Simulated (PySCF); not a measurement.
These are PBE-D3(BJ)/def2-TZVP // PBE-D3(BJ)/def2-SVP run with PySCF 2.14.0 values and carry that method's errors. All species are isolated molecules in the gas phase. Excitations are Tamm–Dancoff values on a coarser integration grid. The basis has no diffuse functions, so Rydberg states are missing or too high.

Reference species (SMILES): `C#Cc1c([SiH3])ccc2ccsc12` (neutral, multiplicity 1).

```yaml
brightest of the four lowest singlets (TDA): 4.63 eV
T1 excitation (TDA): 2.76 eV
S1 oscillator strength: 0.069
```

Changed species: `c1(C#C)c2c(cc([SiH3])c1)ccs2`.

Q: What does the change do to the brightest of the four lowest singlets (TDA), T1 excitation (TDA) and S1 oscillator strength?

A: the brightest of the four lowest singlets (TDA) falls by 0.79 eV, to 3.84 eV; the T1 excitation (TDA) goes up by 0.10 eV, to 2.86 eV; the S1 oscillator strength stays essentially unchanged.
